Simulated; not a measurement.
K, 19 electrons, occupied as [Ar] 4s1.

Method: scalar-relativistic Kohn-Sham, LDA (Slater exchange, Perdew-Zunger correlation), spin-polarised, spherical densities, finite nucleus; open shells are filled with parallel spins first; Fermi nuclear charge, rms radius 3.4349 fm; computed with a radial shooting solver on a logarithmic mesh with Libxc functionals.

Energy parts (eV):
part                      energy
total                 -16342.087
kinetic                16429.038
electron-nucleus      -38934.875
Hartree                 7028.728
exchange-correlation    -864.977

Orbitals (lengths in bohr, moments of r in powers of bohr; r(max) is where P^2 peaks; r(90%) holds 90 % of the orbital's charge):
orbital  occ.  eigenvalue (eV)  r(90%)   r(max)   <1/r>
1s up       1        -3511.475   0.145  0.05315   18.67
1s down     1        -3511.459   0.145  0.05315   18.67
2s up       1        -352.1908   0.607   0.3190   3.786
2s down     1        -352.1741   0.607   0.3190   3.786
2p up       3        -279.9613   0.581   0.2625   3.697
2p down     3        -279.9458   0.581   0.2625   3.697
3s up       1         -35.1247    1.92    1.076   1.101
3s down     1         -35.0816    1.92    1.076   1.102
3p up       3         -18.7964    2.26    1.153  0.9561
3p down     3         -18.7282    2.25    1.153  0.9587
4s up       1          -2.6250    7.29    4.013  0.2657
4s down     0          -1.9393    7.75    3.982  0.2598

The highest occupied level is 4s up at -2.625 eV. The electron density at the nucleus is 5175 e/bohr^3 (large components only). The spin density at the nucleus is 1.354 e/bohr^3 (1s 0.015, 2s -0.001, 3s -0.021, 4s 1.362). The density falls to 0.001 e/bohr^3 at r = 4.44 bohr.

Time and hardware: the run behind this took 0.11 s (wall time) on one thread (processor not recorded).
